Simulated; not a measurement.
Reactions of CH9BSiSn, SMILES `C[B]([SiH3])[SnH3]`.

Program: an electronic-structure code. Geometries: PBE0-D4/def2-TZVP. ΔE: electronic, gas phase. CCSD(T)/CBS adds triple-zeta CCSD(T) − MP2 to the extrapolated MP2 energy (def2 sets, frozen cores). This one scheme is used for every species. DFT in def2-TZVPP. Elements past krypton have def2 core potentials. For Sn outer-core shells are correlated without core-valence functions, which leaves a few kJ/mol of doubt a bond. One conformer a species, not always the lowest.

```
                                                                               reaction  PBE0-D4 (kJ/mol)  MP2/CBS(def2) (kJ/mol)
`C[B]([SiH3])[SnH3]` + `B[O][Al]([OH])[F]` → `B[B]([SiH3])[SnH3]` + `C[O][Al]([OH])[F]`               199                     218
                              `C[B]([SiH3])[SnH3]` + `BCl` → `CB([SiH3])BCl` + `[SnH4]`                -7                      11
              `C[B]([SiH3])[SnH3]` + `B[SiH2]C#N` → `B[SiH2]B(C)[SiH3]` + `N#[C][SnH3]`                13                      25
                              `C[B]([SiH3])[SnH3]` + `FCS` → `FC[S][SnH3]` + `CB[SiH3]`               -54                     -60
                    `C[B]([SiH3])[SnH3]` + `CCB(F)F` → `F[B](F)[SnH3]` + `CCB(C)[SiH3]`                20                      23
            `C[B]([SiH3])[SnH3]` + `CCC[SiH2]Cl` → `[SiH3]CC[SiH2]Cl` + `C[B](C)[SnH3]`               -48                     -57
                 `C[B]([SiH3])[SnH3]` + `CC1=CC1F` → `CC1=C[CH]1[SnH3]` + `CB(F)[SiH3]`              -154                    -175
        `C[B]([SiH3])[SnH3]` + `[CH3][AlH][CH2]F` → `CB([SiH3])CF` + `[CH3][AlH][SnH3]`               -84                     -75
                     `C[B]([SiH3])[SnH3]` + `C=NC=N` → `C=NB(C)[SiH3]` + `N=[CH][SnH3]`              -102                    -103
                              `C[B]([SiH3])[SnH3]` + `C=N` → `C=[N][SnH3]` + `CB[SiH3]`                17                       9
```

(1) Give the CCSD(T)/CBS values in the same order. (An estimate is asked.)

Largest T1 diagnostic: 0.016, for `B[B]([SiH3])[SnH3]`.

Results:

(1) The program gave: 210, 6, 19, -56, 23, -49, -166, -76, -100, 13 kJ/mol.

Wall times of runs on species here (4 to 16 atoms): PBE0-D4/def2-TZVPP single point (30 runs), 0.55 to 4.5 s each on 2 to 4 threads, plus one NVIDIA H100 GPU for 2 of the runs; PBE0-D4/def2-TZVP relaxation (30 runs), 2.6 s to 2.1 min each on 2 to 4 threads, plus one NVIDIA H100 GPU for 3 of the runs; PBE0-D4/def2-TZVP vibrational analysis (19 runs), 3.1 s to 4 min each on 2 to 4 threads; CCSD(T)/def2-TZVPP single point (30 runs), 1.1 s to 13 min each on 2 to 4 threads, plus one NVIDIA H100 GPU for 4 of the runs. They ran on various AMD EPYC, Arm Neoverse and Intel Xeon processors (where recorded). Some hosts and some GPUs were shared with other jobs. The program was a development build.
